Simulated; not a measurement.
Reactions of `NC(F)(F)[SiH3]`.

Computed with an electronic-structure code on PBE0-D4/def2-TZVP structures; ΔE is electronic, products minus reactants. CCSD(T)/CBS adds triple-zeta CCSD(T) − MP2 to the extrapolated MP2 energy (def2 sets, frozen cores). This one scheme is used for every species, atoms too. DFT in def2-TZVPP. B3LYP here is the variant with VWN-RPA as its local correlation; programs differ in this. No spin–orbit coupling; open shells (•) take unrestricted orbitals. Spin–orbit coupling would lower the free atoms: a little for C, F, Si. def2 core potentials past Kr. For Ge, Sn outer-core shells are correlated without core-valence functions, so the limit isn't a true one: a few kJ/mol of doubt a bond, and 10 to 20 or more in all where bonds break to atoms. Scalar relativity is left out up to krypton. Each species was taken in one conformer, which may not be the lowest.

| reaction | CCSD/CBS(def2) (eV) | B3LYP-D4 (eV) | B2PLYP (eV) |
| --- | --- | --- | --- |
| `NC(F)(F)[SiH3]` → C• + 2 F• + 5 H• + N• + Si• | 34.83 | 35.42 | 34.98 |
| `NC(F)(F)[SiH3]` → `FC(F)N[SiH3]` | -0.92 | -0.87 | -0.92 |
| `NC(F)(F)[SiH3]` → `F[C]F` + `N[SiH3]` | 1.70 | 1.75 | 1.66 |
| `NC(F)(F)[SiH3]` + H₂ → `FC(F)[SiH3]` + NH₃ | -0.57 | -0.50 | -0.55 |
| `NC(F)(F)[SiH3]` + `N[SiH](O)[SnH3]` → `N[SiH]([SiH3])[SnH3]` + `NC(O)(F)F` | 0.83 | 0.82 | 0.85 |
| `NC(F)(F)[SiH3]` + NH₃ → `NC(N)(F)F` + SiH₄ | -0.32 | -0.32 | -0.37 |
| `NC(F)(F)[SiH3]` + `SC[S][GeH3]` → `[SiH3]SCS` + `N[C](F)(F)[GeH3]` | -0.08 | -0.08 | -0.08 |
| `NC(F)(F)[SiH3]` → `FCN[SiH2]F` | -2.94 | -2.80 | -2.89 |
| `NC(F)(F)[SiH3]` + H₂ → `NC(F)[SiH3]` + H–F | -0.87 | -0.74 | -0.79 |
| `NC(F)(F)[SiH3]` + `N[SiH3]` → `NC(F)(F)N[SiH3]` + SiH₄ | -0.35 | -0.36 | -0.36 |

Problem. Give the CCSD(T)/CBS values in the same order. (Best estimate.)

Solution. The program gave: 35.42, -0.89, 1.72, -0.52, 0.83, -0.30, -0.09, -2.90, -0.84, -0.35 eV.

Largest T1 diagnostic: 0.017, for `F[C]F`.

Wall times of runs on species here (2 to 13 atoms): PBE0-D4/def2-TZVPP single point (19 runs), 0.05 to 9.6 s each; B3LYP-D4/def2-TZVPP single point (19 runs), 0.1 to 14 s each; PBE0-D4/def2-TZVP relaxation (19 runs), 0.15 to 92 s each; PBE0-D4/def2-TZVP vibrational analysis (13 runs), 0.15 s to 3.5 min each; CCSD(T)/def2-TZVPP single point (19 runs), 0.1 s to 7.9 min each. They ran on 2 to 4 threads of various AMD EPYC, Arm Neoverse and Intel Xeon processors (where recorded). Some hosts were shared, and the program was a development build.
